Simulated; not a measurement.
Values are calculated unless marked as measured or tabulated.
Sn2+, configuration [Kr] 4d10 5s1.75 6s0.25 (fractional occupations, a model configuration). Code: a radial shooting solver on a logarithmic mesh with Libxc functionals. Model: non-relativistic Kohn-Sham, TPSS, spin-polarised, spherical densities, point nucleus; open shells are filled with parallel spins first (spin-orbit coupling, left out, can overturn this in heavy ions); meta-GGA in the generalised Kohn-Sham scheme; relativity is left out, which matters for an element this heavy.

Normalised radial functions P(r) = r R(r), r in bohr:

r         4p down  4d down
0.001855   0.0020   0.0000
0.002513   0.0035   0.0000
0.003434   0.0064   0.0001
0.004654   0.0115   0.0001
0.006358   0.0205   0.0003
0.008616   0.0356   0.0008
0.01177    0.0614   0.0019
0.01595    0.1014   0.0044
0.02179    0.1630   0.0102
0.02954    0.2447   0.0224
0.04035    0.3423   0.0481
0.05469    0.4216   0.0960
0.07471    0.4262   0.1808
0.1013     0.2813   0.3033
0.1383    -0.0545   0.4493
0.1875    -0.4598   0.5454
0.2561    -0.6675   0.4822
0.3471    -0.3825   0.1735
0.4742     0.3616  -0.3506
0.6427     1.0464  -0.8428
0.871      1.1927  -1.0476
1.19       0.8115  -0.8912
1.613      0.3564  -0.5621
2.203      0.0921  -0.2532
2.986      0.0133  -0.0790
4.079      0.0008  -0.0142
5.529      0.0000  -0.0013
7.553      0.0000  0.0000
10.24      0.0000  0.0000
13.98      0.0000  0.0000

4p down: eigenvalue -106.86 eV, 2 radial nodes at r = 0.133, 0.413 bohr, <r> = 0.899 bohr, 90 % of the charge inside 1.32 bohr. 4d down: eigenvalue -45.910 eV, 1 radial node at r = 0.388 bohr, <r> = 1.08 bohr, 90 % of the charge inside 1.67 bohr.

Time and hardware: the calculation behind this took 0.25 s (wall time) on one thread (processor not recorded).
